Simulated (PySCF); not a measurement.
C₃H₁₂AlN, triplet, geometry from GFN2-xTB (such geometries of metal compounds can be far from the true shape) (a higher spin typed on purpose: for a closed-shell molecule this is an excited state); CCSD(T)/STO-3G (PySCF).

The PySCF input:
```python
from pyscf import gto, scf, cc

mol = gto.M(
    atom='''
Al    0.81356626    1.36163868    0.78662404
H     2.21764177    0.67308029    0.37485736
H    -0.51716751    1.22694123    1.99883333
H     0.90272358    0.52152248    2.27199629
C     0.30701776   -0.29210610   -1.58312928
N    -0.22216297   -0.29253438   -0.23009154
C    -1.66044059   -0.09487296   -0.26399794
C     0.10593015   -1.54259734    0.42991302
H    -0.11512304   -1.10272099   -2.18760537
H     1.38955887   -0.39847419   -1.53894685
H     0.07977545    0.66413217   -2.05575179
H    -2.04864497   -0.09838585    0.75317308
H    -2.16599994   -0.87447886   -0.84565974
H    -1.87575582    0.87779813   -0.70786795
H    -0.27655174   -2.40925879   -0.12169005
H     1.18913326   -1.61606145    0.51350198
H    -0.31585418   -1.54019797    1.43297298
''',
    basis='sto-3g',
    spin=2,
    verbose=5,
)

mf = scf.UHF(mol)
mf.kernel()

mycc = cc.CCSD(mf, frozen=10)
mycc.kernel()
et = mycc.ccsd_t()
print('E(CCSD(T)) = %.10f' % (mycc.e_tot + et))
```

Q: Write the output that PySCF gives for this input, abridged.

A: 
```
PySCF version 2.14.0

[INPUT] verbose = 5
[INPUT] max_memory = 4000
[INPUT] num. atoms = 17
[INPUT] num. electrons = 50
[INPUT] charge = 0
[INPUT] spin (= nelec alpha-beta = 2S) = 2
[INPUT] symmetry False subgroup None
[INPUT] Mole.unit = angstrom
[INPUT] Symbol           X                Y                Z      unit          X                Y                Z       unit  Magmom
[...]
[INPUT] ---------------- BASIS SET ----------------
[INPUT] l, kappa, [nprim/nctr], expnt,             c_1 c_2 ...
[INPUT] N
[...]
                                18.052312         0.53532814
                                4.8856602         0.44463454
[...]
                                0.8784966         0.39951283
                                0.2857144         0.70011547
[...]
                                0.8784966         0.60768372
                                0.2857144         0.39195739
[INPUT] H
[...]
                                0.62391373        0.53532814
                                0.1688554         0.44463454
[INPUT] C
[...]
                                13.045096         0.53532814
                                3.5305122         0.44463454
[...]
                                0.6834831         0.39951283
                                0.2222899         0.70011547
[...]
                                0.6834831         0.60768372
                                0.2222899         0.39195739
[INPUT] Al
[...]
                                64.01186067       0.5353281423
                                17.32410761       0.4446345422
[...]
                                4.391813233       0.3995128261
                                1.42835397        0.7001154689
[...]
                                0.3893265318      0.2255954336
                                0.1523797659      0.900398426
[...]
                                4.391813233       0.6076837186
                                1.42835397        0.3919573931
[...]
                                0.3893265318      0.5951670053
                                0.1523797659      0.462001012

nuclear repulsion = 250.489050108992
number of shells = 29
number of NR pGTOs = 123
number of NR cGTOs = 41
basis = sto-3g
ecp = {}

******** <class 'pyscf.scf.uhf.UHF'> ********
method = UHF
initial guess = minao
damping factor = 0
level_shift factor = 0
DIIS = <class 'pyscf.scf.diis.CDIIS'>
diis_start_cycle = 1
diis_space = 8
diis_damp = 0
SCF conv_tol = 1e-09
SCF conv_tol_grad = None
[...]
  -0.62934836  -0.55337797  -0.54883767  -0.51533403  -0.49294621
  -0.49031196  -0.41366249  -0.31758759  -0.21342553   0.27871975
   0.39830166   0.51797621   0.57497236   0.58837781   0.58970709
   0.66290426   0.66447528   0.6834703    0.69147581   0.71440712
   0.72132352   0.72864007   0.73207992   0.76716913   0.76998971
   0.81218579]
multiplicity <S^2> = 2.0393786  2S+1 = 3.0261385
E1 = -1065.7474371320022  E2 = 403.54204950137006  Ecoul = 448.41537954847036  Exc = -44.873330047100296
Extra cycle  E= -411.71633752164  delta_E= -4.58e-11  |g|= 2.81e-06  |ddm|= 1.39e-05
converged SCF energy = -411.71633752164  <S^2> = 2.0393786  2S+1 = 3.0261385

******** <class 'pyscf.cc.uccsd.UCCSD'> ********
CC2 = 0
CCSD nocc = (np.int64(16), np.int64(14)), nmo = (31, 31)
frozen orbitals 10
max_cycle = 50
direct = 0
conv_tol = 1e-07
conv_tol_normt = 1e-06
diis_space = 6
diis_start_cycle = 0
diis_start_energy_diff = 1e+09
Init t2, MP2 energy = -0.213472267919076
Init E_corr(UCCSD) = -0.213472267930122
cycle = 1  E_corr(UCCSD) = -0.261983457436634  dE = -0.0485111895  norm(t1,t2) = 0.0893706
cycle = 2  E_corr(UCCSD) = -0.278127643999848  dE = -0.0161441866  norm(t1,t2) = 0.0376446
cycle = 3  E_corr(UCCSD) = -0.28921328592207  dE = -0.0110856419  norm(t1,t2) = 0.019033
cycle = 4  E_corr(UCCSD) = -0.289144912339587  dE = 6.83735825e-05  norm(t1,t2) = 0.00530998
cycle = 5  E_corr(UCCSD) = -0.289159691956817  dE = -1.47796172e-05  norm(t1,t2) = 0.0014749
cycle = 6  E_corr(UCCSD) = -0.289188949158589  dE = -2.92572018e-05  norm(t1,t2) = 0.000569434
cycle = 7  E_corr(UCCSD) = -0.28918023442727  dE = 8.71473132e-06  norm(t1,t2) = 0.000186376
cycle = 8  E_corr(UCCSD) = -0.289181756951091  dE = -1.52252382e-06  norm(t1,t2) = 7.19857e-05
cycle = 9  E_corr(UCCSD) = -0.289182136711797  dE = -3.79760705e-07  norm(t1,t2) = 3.35456e-05
cycle = 10  E_corr(UCCSD) = -0.28918229189843  dE = -1.55186634e-07  norm(t1,t2) = 1.38437e-05
cycle = 11  E_corr(UCCSD) = -0.289181893047369  dE = 3.98851062e-07  norm(t1,t2) = 6.07837e-06
cycle = 12  E_corr(UCCSD) = -0.289181587613934  dE = 3.05433435e-07  norm(t1,t2) = 3.21959e-06
cycle = 13  E_corr(UCCSD) = -0.289181517672107  dE = 6.99418262e-08  norm(t1,t2) = 1.479e-06
cycle = 14  E_corr(UCCSD) = -0.289181538790981  dE = -2.11188739e-08  norm(t1,t2) = 7.07606e-07
UCCSD converged
E(UCCSD) = -412.0055190604314  E_corr = -0.2891815387909813
UCCSD(T) correction = -0.00254512502337902
E(CCSD(T)) = -412.0080641855
```
